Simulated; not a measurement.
Someone proposes this structure and relaxes it. [BH4]−, start shape: square pyramidal with the centre at the apex.

```xyz
5

B      0.0000     0.0000     0.4067
H      1.0903     0.0000    -0.1017
H      0.0000     1.0903    -0.1017
H     -1.0903     0.0000    -0.1017
H      0.0000    -1.0903    -0.1017
```
Charge -1, spin multiplicity 1.

Question: Does this structure survive relaxation with frozen-core CCSD(T)/def2-TZVPD, restricted, and what comes out?

Answer: After 6 energy evaluations the energy has fallen by 51.9 kJ/mol and the intended bonds are there, in a shape that is four-coordinate with largest angles of 99° and 99°. The end point (C4v): saddle of order 3, 930i, 930i, 207i cm⁻¹. The lowest imaginary mode moves mainly H3, H5, H4, H2. The symmetry of the start probably held the run here.
Followed downhill from there, the structure relaxes by a further 437.0 kJ/mol and now the bonds are those of the previous point, in a shape that is tetrahedral (now against before: sorted bond angles differing by up to 44°). The end point (Td): minimum.

Final distances B1–H2 1.241 Å, B1–H3 1.241 Å, B1–H4 1.241 Å, B1–H5 1.241 Å; angles at B1 109, 109, 109, 109, 109, 109°.

Bonds are judged by distance (1.2 times the sum of covalent radii, 1.32 for bridging hydrogen, 1.5 where pieces are held stiffly; atoms across a flat four-ring of two O, N, S or halogen bridges, and doubly bridged s-block atoms, are not joined).

The first relaxation and Hessian took roughly 60 core-seconds.
